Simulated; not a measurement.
CH₇FO₂Si₂, SMILES `O[SiH2]C[SiH](O)F`, relaxed with RKS PBE0-D4/def2-TZVP in the Gaussian-basis code of the program from a GFN2-xTB geometry. The force threshold is 0.005 eV/Å; the program also tests the step.

Total charge 0; spin multiplicity 1.

Start:

```xyz
13

O     1.412   -0.154    1.242
Si    1.039    1.072    0.214
C    -0.047    0.255   -1.105
Si   -1.440   -0.807   -0.386
O    -0.919   -1.786    0.785
F    -2.513    0.220    0.253
H     2.037   -0.017    1.948
H     2.278    1.605   -0.362
H     0.345    2.122    0.961
H     0.575   -0.366   -1.747
H    -0.463    1.031   -1.743
H    -2.187   -1.635   -1.309
H    -0.115   -1.542    1.247
```

```
step  energy (eV)  largest force (eV/Å)  largest move (Å)
   1  -23711.6449                 1.180             0.000
   2  -23711.7123                 0.499             0.057
   3  -23711.7280                 0.143             0.035
   4  -23711.7282                 0.248             0.059
   5  -23711.7335                 0.079             0.028
   6  -23711.7345                 0.026             0.022
   7  -23711.7358                 0.064             0.066
   8  -23711.7364                 0.048             0.035
   9  -23711.7367                 0.025             0.022
  10  -23711.7368                 0.015             0.010
  11  -23711.7369                 0.008             0.003
  12  -23711.7369                 0.007             0.002
  13  -23711.7369                 0.006             0.002
  14  -23711.7369                 0.001             0.001
```

End:

```xyz
13

O     1.320   -0.124    1.328
Si    1.036    1.052    0.183
C    -0.063    0.248   -1.080
Si   -1.419   -0.799   -0.354
O    -0.811   -1.923    0.652
F    -2.398    0.201    0.425
H     1.872    0.102    2.078
H     2.330    1.501   -0.401
H     0.375    2.227    0.809
H     0.549   -0.390   -1.727
H    -0.503    1.028   -1.711
H    -2.243   -1.501   -1.359
H    -0.045   -1.621    1.159
```

It took 35 s on 2 threads of an AMD EPYC 7R13 on a shared host and a share of an NVIDIA H100 80 GB, with 0.89 GiB of host memory at the peak.
